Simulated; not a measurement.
Values are calculated unless marked as measured or tabulated.
Cs3+, 52 electrons, occupied as [Kr] 4d9.75 5s2 5p4 6p0.25 (fractional occupations, a model configuration).

Code: a radial shooting solver on a logarithmic mesh with Libxc functionals. Model: Dirac Kohn-Sham, LDA (Slater exchange, Perdew-Zunger correlation), spin-unpolarised, spherical densities, point nucleus; open shells fill j = l - 1/2 first.

Energy parts (hartree):
part                       energy
total                  -7781.1233
kinetic                 8285.0739
electron-nucleus      -18865.4047
Hartree                 2984.5642
exchange-correlation    -185.3567

Orbitals (lengths in bohr, moments of r in powers of bohr; r(max) is where P^2 peaks):
1s1/2: occ. 2; eigenvalue (hartree) -1314.448; <1/r> 59.35; r(max) 0.01680; <r^2> 0.0009264; small-component weight 4.11e-02
2s1/2: occ. 2; eigenvalue (hartree) -207.2167; <1/r> 13.91; r(max) 0.09511; <r^2> 0.01479; small-component weight 8.85e-03
2p1/2: occ. 2; eigenvalue (hartree) -195.1091; <1/r> 13.90; r(max) 0.07271; <r^2> 0.01089; small-component weight 8.89e-03
2p3/2: occ. 4; eigenvalue (hartree) -182.1801; <1/r> 12.73; r(max) 0.07769; <r^2> 0.01217; small-component weight 8.41e-03
3s1/2: occ. 2; eigenvalue (hartree) -44.05487; <1/r> 4.982; r(max) 0.2730; <r^2> 0.1024; small-component weight 2.66e-03
3p1/2: occ. 2; eigenvalue (hartree) -38.98851; <1/r> 4.897; r(max) 0.2594; <r^2> 0.09705; small-component weight 2.60e-03
3p3/2: occ. 4; eigenvalue (hartree) -36.51135; <1/r> 4.607; r(max) 0.2704; <r^2> 0.1049; small-component weight 2.47e-03
3d3/2: occ. 4; eigenvalue (hartree) -27.57718; <1/r> 4.469; r(max) 0.2184; <r^2> 0.08717; small-component weight 2.35e-03
3d5/2: occ. 6; eigenvalue (hartree) -27.05058; <1/r> 4.395; r(max) 0.2215; <r^2> 0.08943; small-component weight 2.31e-03
4s1/2: occ. 2; eigenvalue (hartree) -9.29075; <1/r> 2.042; r(max) 0.6423; <r^2> 0.5436; small-component weight 7.95e-04
4p1/2: occ. 2; eigenvalue (hartree) -7.46883; <1/r> 1.936; r(max) 0.6556; <r^2> 0.5885; small-component weight 7.33e-04
4p3/2: occ. 4; eigenvalue (hartree) -6.95616; <1/r> 1.841; r(max) 0.6800; <r^2> 0.6343; small-component weight 6.89e-04
4d3/2: occ. 4; eigenvalue (hartree) -3.98438; <1/r> 1.611; r(max) 0.7142; <r^2> 0.7914; small-component weight 5.50e-04
4d5/2: occ. 5.75; eigenvalue (hartree) -3.89867; <1/r> 1.587; r(max) 0.7225; <r^2> 0.8109; small-component weight 5.38e-04
5s1/2: occ. 2; eigenvalue (hartree) -2.05843; <1/r> 0.8013; r(max) 1.504; <r^2> 3.064; small-component weight 1.76e-04
5p1/2: occ. 2; eigenvalue (hartree) -1.56948; <1/r> 0.7114; r(max) 1.651; <r^2> 3.826; small-component weight 1.43e-04
5p3/2: occ. 2; eigenvalue (hartree) -1.49217; <1/r> 0.6815; r(max) 1.715; <r^2> 4.116; small-component weight 1.34e-04
5d3/2: occ. 0; eigenvalue (hartree) -0.83226; <1/r> 0.5018; r(max) 2.224; <r^2> 7.428; small-component weight 7.69e-05
5d5/2: occ. 0; eigenvalue (hartree) -0.82356; <1/r> 0.4964; r(max) 2.248; <r^2> 7.576; small-component weight 7.56e-05
6s1/2: occ. 0; eigenvalue (hartree) -0.73285; <1/r> 0.3595; r(max) 3.409; <r^2> 14.53; small-component weight 4.77e-05
6p1/2: occ. 0.25; eigenvalue (hartree) -0.59474; <1/r> 0.3161; r(max) 3.891; <r^2> 18.81; small-component weight 3.87e-05
6p3/2: occ. 0; eigenvalue (hartree) -0.57714; <1/r> 0.3069; r(max) 4.014; <r^2> 19.87; small-component weight 3.70e-05

The highest occupied level is 6p1/2 at -16.184 eV. The configuration is held as typed, so some empty levels lie below it. Summed over all electrons, <r^2> = 41.15 bohr^2, which gives a Langevin (diamagnetic) susceptibility term of -32.6 x 10^-6 cm^3/mol. The density falls to 0.001 e/bohr^3 at r = 3.78 bohr.

Timing: the calculation behind this took 0.19 s on one thread (processor not recorded).
